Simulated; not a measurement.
Values are calculated unless marked as measured or tabulated.
Species: Tb+. Configuration: [Xe] 4f9 6s1.

Level of theory: scalar-relativistic Kohn-Sham, PBE, spin-polarised, spherical densities, point nucleus; open shells are filled with parallel spins first (spin-orbit coupling, left out, can overturn this in heavy ions) (a radial shooting solver on a logarithmic mesh with Libxc functionals).

Energy parts (eV):
total: -318615.13
kinetic: 342957.30
electron-nucleus: -778304.41
Hartree: 123696.39
exchange-correlation: -6964.41

Orbitals (lengths in bohr, moments of r in powers of bohr; <r^-3> diverges for s and p1/2):
| orbital | occ. | eigenvalue (eV) | <r^-3> | <r^2> | <r> |
|---|---|---|---|---|---|
| 1s up | 1 | -51868.11 | - | 0.0006315 | 0.02150 |
| 1s down | 1 | -51868.10 | - | 0.0006315 | 0.02150 |
| 2s up | 1 | -8602.837 | - | 0.009887 | 0.09149 |
| 2s down | 1 | -8602.795 | - | 0.009886 | 0.09149 |
| 2p up | 3 | -7644.422 | 12100 | 0.007987 | 0.08089 |
| 2p down | 3 | -7644.391 | 12100 | 0.007987 | 0.08088 |
| 3s up | 1 | -1913.376 | - | 0.06549 | 0.2394 |
| 3s down | 1 | -1911.528 | - | 0.06541 | 0.2393 |
| 3p up | 3 | -1617.860 | 2555 | 0.06574 | 0.2382 |
| 3p down | 3 | -1616.019 | 2559 | 0.06564 | 0.2380 |
| 3d up | 5 | -1232.871 | 343.3 | 0.05513 | 0.2166 |
| 3d down | 5 | -1231.463 | 343.9 | 0.05501 | 0.2164 |
| 4s up | 1 | -385.4724 | - | 0.3310 | 0.5415 |
| 4s down | 1 | -381.2496 | - | 0.3310 | 0.5415 |
| 4p up | 3 | -288.2068 | 570.6 | 0.3744 | 0.5737 |
| 4p down | 3 | -284.0169 | 569.8 | 0.3746 | 0.5738 |
| 4d up | 5 | -154.7709 | 64.04 | 0.4516 | 0.6237 |
| 4d down | 5 | -150.6188 | 63.87 | 0.4528 | 0.6244 |
| 5s up | 1 | -54.7662 | - | 1.965 | 1.321 |
| 5s down | 1 | -52.5090 | - | 2.009 | 1.335 |
| 5p up | 3 | -31.8865 | 73.65 | 2.777 | 1.561 |
| 5p down | 3 | -30.1637 | 70.23 | 2.852 | 1.583 |
| 4f up | 7 | -10.7449 | 8.352 | 1.069 | 0.8857 |
| 6s up | 1 | -9.1283 | - | 15.56 | 3.720 |
| 6s down | 0 | -8.0355 | - | 15.48 | 3.711 |
| 5d up | 0 | -7.3590 | 2.769 | 9.247 | 2.769 |
| 4f down | 2 | -7.1193 | 7.965 | 1.253 | 0.9394 |
| 5d down | 0 | -6.2959 | 2.633 | 9.305 | 2.784 |
| 6p up | 0 | -5.6948 | 6.446 | 25.76 | 4.784 |
| 6p down | 0 | -4.5562 | 6.532 | 26.51 | 4.831 |

The highest occupied level is 4f down at -7.119 eV. The configuration is held as typed, so some empty levels lie below it. Spin moment in Bohr magnetons: 6. For comparison, the ionisation energy in NIST's Atomic Spectra Database is 11.51 eV (semi-empirical). In exact Kohn-Sham theory the highest level is minus the ionisation energy, but local and semilocal functionals leave it too shallow, through self-interaction and a potential that decays too fast; potentials with the right tail come closer.

Time and hardware: the run behind this needed 0.33 s of wall time on one thread (processor not recorded).
